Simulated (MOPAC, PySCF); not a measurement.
C$_{3}$H$_{3}$NO, SMILES `C(=O)(C#N)C`, neutral singlet in the gas phase. 

Cartesian coordinates (Å):
```xyz
8

C     -0.9447    -0.2561     0.0814
C      0.2624     0.6279    -0.0394
O      0.2502     1.8420    -0.0751
C      1.5557    -0.0913    -0.1186
N      2.5742    -0.6525    -0.1811
H     -0.9926    -0.9399    -0.7805
H     -0.8548    -0.8877     0.9791
H     -1.8505     0.3576     0.1342
```
Charge 0, spin multiplicity 1.

All levels are single points at this geometry (PBE-D3(BJ)/def2-TZVP); Pople sets use spherical d functions. Orbital energies aren't observables, and empty levels follow the basis.

SVWN5/6-31G* in PySCF gives dipole (D) = 3.38.

**Question.** Estimate the dipole (D) from each of these levels: PBE-D3(BJ)/def2-TZVP in PySCF; B3LYP/6-31G* in PySCF; M06-2X/6-31G* in PySCF; PBE/6-31G* in PySCF; PM7 in MOPAC.

**Answer.** 
```
level                          dipole (D)
-----------------------------  ----------
PBE-D3(BJ)/def2-TZVP in PySCF        3.47
B3LYP/6-31G* in PySCF                3.37
M06-2X/6-31G* in PySCF               3.40
PBE/6-31G* in PySCF                  3.29
PM7 in MOPAC                         3.46
```
